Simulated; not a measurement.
All-electron atom: Es3+ in [Rn] 5f10 (the NIST ground configuration).

Method: scalar-relativistic Kohn-Sham, exchange-only LDA, spin-unpolarised, spherical densities, finite nucleus; Fermi nuclear charge, rms radius 5.85 fm (estimated from 0.836 A^(1/3) + 0.57 fm); computed with a radial shooting solver on a logarithmic mesh with Libxc functionals.

Energy parts (eV):
total: -918820.66
kinetic: 1116416.28
electron-nucleus: -2357023.11
Hartree: 335728.22
exchange: -13942.05

Orbitals (lengths in bohr, moments of r in powers of bohr; r(max) is where P^2 peaks; r(90%) holds 90 % of the orbital's charge):
| orbital | occ. | eigenvalue (eV) | r(max) | r(90%) | <r^4> | <1/r> |
|---|---|---|---|---|---|---|
| 1s | 2 | -138914.2 | 0.007072 | 0.0228 | 1.315e-07 | 140.7 |
| 2s | 2 | -26757.83 | 0.04300 | 0.0803 | 0.00001732 | 33.23 |
| 2p | 6 | -21626.37 | 0.03757 | 0.0799 | 0.00001708 | 26.55 |
| 3s | 2 | -6931.867 | 0.1224 | 0.195 | 0.0006092 | 12.16 |
| 3p | 6 | -5531.163 | 0.1270 | 0.207 | 0.0007712 | 10.31 |
| 3d | 10 | -4447.364 | 0.1042 | 0.195 | 0.0006018 | 9.473 |
| 4s | 2 | -1858.656 | 0.2714 | 0.406 | 0.01187 | 5.330 |
| 4p | 6 | -1402.370 | 0.2937 | 0.446 | 0.01715 | 4.590 |
| 4d | 10 | -989.9520 | 0.2962 | 0.472 | 0.02109 | 4.142 |
| 4f | 14 | -569.8747 | 0.2534 | 0.476 | 0.02166 | 3.805 |
| 5s | 2 | -447.4564 | 0.5528 | 0.814 | 0.1939 | 2.467 |
| 5p | 6 | -300.9441 | 0.6184 | 0.929 | 0.3284 | 2.100 |
| 5d | 10 | -160.1817 | 0.6903 | 1.10 | 0.6341 | 1.762 |
| 5f | 10 | -32.4229 | 0.8425 | 1.74 | 4.290 | 1.213 |
| 6s | 2 | -85.5931 | 1.157 | 1.79 | 4.547 | 1.052 |
| 6p | 6 | -50.9958 | 1.401 | 2.27 | 11.55 | 0.8190 |
| 6d | 0 | -22.4389 | 1.977 | 3.48 | 62.00 | 0.5350 |
| 6f | 0 | -8.4789 | 4.458 | 7.59 | 1367 | 0.2374 |
| 7s | 0 | -23.3483 | 2.720 | 4.20 | 135.4 | 0.4254 |
| 7p | 0 | -16.2052 | 3.478 | 5.37 | 359.4 | 0.3340 |

The highest occupied level is 5f at -32.423 eV. Summed over all electrons, <r^2> = 48.93 bohr^2, which gives a Langevin (diamagnetic) susceptibility term of -38.8 x 10^-6 cm^3/mol.

The calculation behind this took 0.24 s of wall time on one thread (processor not recorded).
